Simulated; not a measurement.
Geometry (Å), basis def2-TZVP:
```xyz
2

Rb     0.00000     0.00000    -0.90239
Cl     0.00000     0.00000     1.96403
```

Output of a run of the program:

```
WARN dft: RAYON_NUM_THREADS=1 ignored (pool sized by the plan → 1); use --threads N
Functional definition: PBE
integrals: 0.02 GiB planned
580 factors; their error is unknown
mean field: 0.14 GiB planned
mean field evaluation 1: about -13173.4381 eV, gradient 2.6e1 eV
mean field evaluation 2: about -13137.4844 eV, gradient 9.3e1 eV
mean field evaluation 4: about -13175.5316 eV, gradient 3.4e0 eV
mean field evaluation 8: about -13175.5631 eV, gradient 1.9e-2 eV
mean field -13175.56306199 eV, -484.1930118106 hartree, gradient 3.8e-5 eV, S^2 0.000000; 0 other end points of the search recorded, 0 dependent functions left out
the calculation of the forces begins
reference -13175.56313740 eV, -484.1930145822 hartree; 13, 13 occupied and 57, 57 virtual orbitals, 580 factors
relax step   1: F+E_penalty+E_count = -13175.56306199 eV  Δ(F+E_penalty+E_count) = +0.000e0 eV  max|allowed force component| = 6.423e-2 eV/Å  Δτ_max = 0.0000 Å  (24 SCF iters, accepted)
these checks for a lower state are left out or cut short: starts, cluster_reference, orbital_swaps, neighbouring_geometries, increment
integrals: 0.02 GiB planned
580 factors; their error is unknown
mean field: 0.14 GiB planned
mean field evaluation 16: about -13175.5648 eV, gradient 1.6e-4 eV
mean field -13175.56347147 eV, -484.1930268590 hartree, gradient 2.3e-5 eV, S^2 0.000000; 0 other end points of the search recorded, 0 dependent functions left out
the calculation of the forces begins
reference -13175.56354677 eV, -484.1930296260 hartree; 13, 13 occupied and 57, 57 virtual orbitals, 580 factors
relax step   2: F+E_penalty+E_count = -13175.56347147 eV  Δ(F+E_penalty+E_count) = -4.095e-4 eV  max|allowed force component| = 2.270e-2 eV/Å  Δτ_max = 0.0047 Å  (24 SCF iters, accepted)
these checks for a lower state are left out or cut short: starts, cluster_reference, orbital_swaps, neighbouring_geometries, increment
integrals: 0.02 GiB planned
580 factors; their error is unknown
mean field: 0.14 GiB planned
mean field -13175.56352842 eV, -484.1930289517 hartree, gradient 5.5e-5 eV, S^2 0.000000; 0 other end points of the search recorded, 0 dependent functions left out
the calculation of the forces begins
reference -13175.56360365 eV, -484.1930317164 hartree; 13, 13 occupied and 57, 57 virtual orbitals, 580 factors
relax step   3: F+E_penalty+E_count = -13175.56352842 eV  Δ(F+E_penalty+E_count) = -5.695e-5 eV  max|allowed force component| = 5.964e-4 eV/Å  Δτ_max = 0.0026 Å  (19 SCF iters, accepted)
integrals: 0.02 GiB planned
580 factors; their error is unknown
mean field: 0.14 GiB planned
mean field evaluation 32: about -13175.5622 eV, gradient 9.9e-1 eV
mean field -13175.56352842 eV, -484.1930289517 hartree, gradient 5.5e-5 eV, S^2 0.000000; 1 other end points of the search recorded, 0 dependent functions left out
the calculation of the forces begins
reference -13175.56360365 eV, -484.1930317164 hartree; 13, 13 occupied and 57, 57 virtual orbitals, 580 factors
Total energy: -13175.56360365 eV, -484.1930317164 hartree
Atom 0 at     0.000000    -0.000000    -0.895127 Å, force    -0.000000    -0.000000    -0.000596 eV/Å
Atom 1 at    -0.000000     0.000000     1.956765 Å, force     0.000000     0.000000     0.000596 eV/Å
Dipole moment:    -0.000000     0.000000    -2.181023 e Å
```

Q: Write an input that produces this run.

A: One answer among several that fit: 
Input:
```yaml
crystal:
  periodic: [false, false, false]
  atoms:
    - {symbol: Rb, position_ang: [-0.00000000, -0.00000000, -0.90239267]}
    - {symbol: Cl, position_ang: [0.00000000, 0.00000000, 1.96403109]}
basis:
  gaussian:
    orbitals: def2-TZVP
hamiltonian:
  xc: {name: PBE}
relax: {f_tol: 0.003, max_steps: 100}
```
